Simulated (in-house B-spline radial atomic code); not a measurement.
**B97-1 excitations of Og**

Method: B97-1. Computed with an all-electron radial atomic-structure program (B-spline basis): linear response of the closed shell [Rn] 5f14 6d10 7s2 7p6 with the functional's adiabatic kernel; scalar-relativistic (spin-free one-electron X2C), finite nucleus, no spin-orbit coupling, no double excitations, S, P, D and F terms only; shells from n = 5 respond. Only terms of natural parity with L up to 3 were computed.

Spin-orbit coupling is strong here, so these LS terms don't match observed levels.

Command:
```bash
python run_td.py task.json out
```
Settings (radii: box in bohr, nucleus in fm):
```
Z                        118
electrons                118
configuration            [Rn] 5f14 6d10 7s2 7p6
hamiltonian              x2c
method                   b97_1
box_radius               75
rms_radius               6.13519
intervals                75
```

Run time, properties included: 14 s on 1 thread of Arm Neoverse N1, with other jobs on the host.

The lowest states, in the order of their Tamm-Dancoff energies; the method's threshold (minus the highest occupied level) is 8.021 eV. Labels give the largest channel, * marks a mixed state, and oscillator strengths are full-response dipole values. Semilocal kernels can invert the small singlet-triplet splittings of Rydberg terms. Energies in eV:

```
     state  full response  Tamm-Dancoff  oscillator strength
7p → 8s 3P          6.152         6.172                    -
7p → 8s 1P              ?             ?                    ?
7p → 8p 3S          7.594         7.605                    -
7p → 8p 3D              ?             ?                    -
```

Q: Where does 7p → 8p 3D lie?

A: At 7.733 eV in full response, 7.738 eV in Tamm-Dancoff.

Q: Where does 7p → 8s 1P lie?

A: At 6.408 eV in full response, 6.426 eV in Tamm-Dancoff, oscillator strength 0.532.

Q: How large is the singlet-triplet splitting of 7p → 8s (P terms) in Tamm-Dancoff?

A: 0.255 eV, from the unrounded values.

Q: What polarisabilities and dispersion coefficient does the method give?

A: Dipole 45.5 bohr³, quadrupole 410.1 bohr⁵, C6 660.9 hartree·bohr⁶ for two such species. Recommended dipole value: 58 ± 6 bohr³ (Schwerdtfeger and Nagle, table of static dipole polarizabilities (2023 update)), which includes relativity and correlation.
